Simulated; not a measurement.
Program: an electronic-structure code.

The input (input.yaml):

```yaml
crystal:
  periodic: [false, false, false]
  atoms:
    - { symbol: B, position_ang: [-1.4251, 1.6183, 0.4112] }
    - { symbol: C, position_ang: [-0.405, 0.6774, -0.1684] }
    - { symbol: "N", position_ang: [-0.1048, -0.3609, 0.4915] }
    - { symbol: Si, position_ang: [1.2177, -1.5047, -0.0968] }
    - { symbol: H, position_ang: [-1.7759, 2.6159, -0.2357] }
    - { symbol: H, position_ang: [-1.9841, 1.4687, 1.443] }
    - { symbol: H, position_ang: [0.0803, 0.8981, -1.127] }
    - { symbol: H, position_ang: [0.736, -2.059, -1.3841] }
    - { symbol: H, position_ang: [1.3149, -2.5842, 0.9262] }
    - { symbol: H, position_ang: [2.4291, -0.8208, -0.2569] }
basis:
  gaussian: { orbitals: cc-pVDZ }
hamiltonian:
  xc: pbe
  dispersion: d4
neb:
  order_check: false
  images: 7
  f_tol: 0.05
  max_iterations: 8
  final_atoms:
    - { symbol: B, position_ang: [-1.4251, 1.6183, 0.4112] }
    - { symbol: C, position_ang: [-0.405, 0.6774, -0.1684] }
    - { symbol: "N", position_ang: [-0.1048, -0.3609, 0.4915] }
    - { symbol: Si, position_ang: [1.2177, -1.5047, -0.0968] }
    - { symbol: H, position_ang: [-1.7759, 2.6159, -0.2357] }
    - { symbol: H, position_ang: [-1.9841, 1.4687, 1.443] }
    - { symbol: H, position_ang: [0.0803, 0.8981, -1.127] }
    - { symbol: H, position_ang: [-0.53549, -1.04469, 1.14612] }
    - { symbol: H, position_ang: [1.3149, -2.5842, 0.9262] }
    - { symbol: H, position_ang: [2.4291, -0.8208, -0.2569] }
  initial_path:
    images:
      - { positions_ang: [[-1.4251, 1.6183, 0.4112], [-0.405, 0.6774, -0.1684], [-0.1048, -0.3609, 0.4915], [1.2177, -1.5047, -0.0968], [-1.7759, 2.6159, -0.2357], [-1.9841, 1.4687, 1.443], [0.0803, 0.8981, -1.127], [0.736, -2.059, -1.3841], [1.3149, -2.5842, 0.9262], [2.4291, -0.8208, -0.2569]] }
      - { positions_ang: [[-1.42062987, 1.58828308, 0.39002299], [-0.38110778, 0.67036437, -0.18957686], [-0.08957976, -0.38397144, 0.44627745], [1.25364024, -1.50284631, -0.14032315], [-1.76271109, 2.60138767, -0.23527391], [-2.00257064, 1.40650105, 1.40084784], [0.12495648, 0.92067093, -1.12720217], [0.56468045, -1.93172005, -1.14254606], [1.3340202, -2.60975493, 0.85142087], [2.46240176, -0.81011437, -0.25064702]] }
      - { positions_ang: [[-1.41615973, 1.55826615, 0.36884599], [-0.35721556, 0.66332875, -0.21075373], [-0.07435951, -0.40704288, 0.4010549], [1.28958048, -1.50099261, -0.1838463], [-1.74952218, 2.58687534, -0.23484782], [-2.02104128, 1.3443021, 1.35869569], [0.16961297, 0.94324185, -1.12740433], [0.39336091, -1.80444009, -0.90099211], [1.35314039, -2.63530986, 0.77664174], [2.49570351, -0.79942874, -0.24439403]] }
      - { positions_ang: [[-1.4116896, 1.52824923, 0.34766898], [-0.33332334, 0.65629312, -0.23193059], [-0.05913927, -0.43011432, 0.35583235], [1.32552072, -1.49913892, -0.22736944], [-1.73633327, 2.57236301, -0.23442173], [-2.03951192, 1.28210315, 1.31654353], [0.21426945, 0.96581278, -1.1276065], [0.22204136, -1.67716014, -0.65943817], [1.37226059, -2.6608648, 0.70186261], [2.52900527, -0.78874312, -0.23814105]] }
      - { positions_ang: [[-1.40721947, 1.4982323, 0.32649198], [-0.30943112, 0.64925749, -0.25310745], [-0.04391902, -0.45318576, 0.31060979], [1.36146095, -1.49728522, -0.27089259], [-1.72314436, 2.55785068, -0.23399563], [-2.05798256, 1.21990421, 1.27439138], [0.25892594, 0.9883837, -1.12780866], [0.05072182, -1.54988019, -0.41788423], [1.39138079, -2.68641973, 0.62708348], [2.56230703, -0.77805749, -0.23188806]] }
      - { positions_ang: [[-1.4116896, 1.52824923, 0.34766898], [-0.33332334, 0.65629312, -0.23193059], [-0.05913927, -0.43011432, 0.35583235], [1.32552072, -1.49913892, -0.22736944], [-1.73633327, 2.57236301, -0.23442173], [-2.03951192, 1.28210315, 1.31654353], [0.21426945, 0.96581278, -1.1276065], [-0.09583114, -1.42358264, -0.02688317], [1.37226059, -2.6608648, 0.70186261], [2.52900527, -0.78874312, -0.23814105]] }
      - { positions_ang: [[-1.41615973, 1.55826615, 0.36884599], [-0.35721556, 0.66332875, -0.21075373], [-0.07435951, -0.40704288, 0.4010549], [1.28958048, -1.50099261, -0.1838463], [-1.74952218, 2.58687534, -0.23484782], [-2.02104128, 1.3443021, 1.35869569], [0.16961297, 0.94324185, -1.12740433], [-0.24238409, -1.29728509, 0.36411789], [1.35314039, -2.63530986, 0.77664174], [2.49570351, -0.79942874, -0.24439403]] }
      - { positions_ang: [[-1.42062987, 1.58828308, 0.39002299], [-0.38110778, 0.67036437, -0.18957686], [-0.08957976, -0.38397144, 0.44627745], [1.25364024, -1.50284631, -0.14032315], [-1.76271109, 2.60138767, -0.23527391], [-2.00257064, 1.40650105, 1.40084784], [0.12495648, 0.92067093, -1.12720217], [-0.38893705, -1.17098755, 0.75511894], [1.3340202, -2.60975493, 0.85142087], [2.46240176, -0.81011437, -0.25064702]] }
      - { positions_ang: [[-1.4251, 1.6183, 0.4112], [-0.405, 0.6774, -0.1684], [-0.1048, -0.3609, 0.4915], [1.2177, -1.5047, -0.0968], [-1.7759, 2.6159, -0.2357], [-1.9841, 1.4687, 1.443], [0.0803, 0.8981, -1.127], [-0.53549, -1.04469, 1.14612], [1.3149, -2.5842, 0.9262], [2.4291, -0.8208, -0.2569]] }
  spring: -5.0
```

Run as:

```bash
$ dft run input.yaml --threads 2 --pin off --max-ram 3072MiB --backend cpu --events-out ev --progress --plain --runs-dir out
```

Problem. Does this input run?

Solution. The program refused the input.

```
Error: invalid value for `neb.spring`: must be finite and > 0; got -5 eV/Å²
```

Cost: the PBE-D4/cc-pVDZ path search behind this (10 atoms in its input) lasted 0.02 s of wall time on 2 threads of Intel Xeon Platinum 8488C (Sapphire Rapids). The host was shared with other jobs. The program was a development build.
